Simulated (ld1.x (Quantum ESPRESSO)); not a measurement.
# Building the ultrasoft potential for cadmium (PBE, scalar-relativistic).

* Element: Cd (Z = 48)
* Generator: ld1.x (Quantum ESPRESSO) 7.5
* Type: ultrasoft
* Functional: PBE
* Relativity: scalar-relativistic
* Frozen core: [Kr]
* Valence charge: 12
* Reference configuration: 4d10 5s2 5p0
* Partial waves: 5s (bound): rcut 1.60, rcutus 2.15 bohr; 5s channel at 1.1 Ry: rcut 1.60, rcutus 2.15 bohr; 5p (bound, empty): rcut 2.10, rcutus 2.70 bohr; 5p channel at 2.75 Ry: rcut 2.10, rcutus 2.70 bohr; 4d (bound): rcut 1.25, rcutus 1.45 bohr; 4d channel at -0.4 Ry: rcut 1.25, rcutus 1.45 bohr; 4f channel at 0.3 Ry: rcut 1.65, rcutus 2.25 bohr
* Local potential: all-electron potential smoothed inside 1.80 bohr (lloc = -1)
* Core correction: a·sin(br)/r model core, default radius (core density twice the valence density)
* Augmentation charge: PSQ, radius 1.05 bohr

**Question.** Does this generation succeed?

**Answer.** No. ld1.x (Quantum ESPRESSO) 7.5 stopped with "chargeps: negative rho": the spherical valence density built from the smooth waves and the augmentation charge turned negative at some radius.

Timing: the calculation behind this lasted 0.16 s of wall time on one thread (processor not recorded).
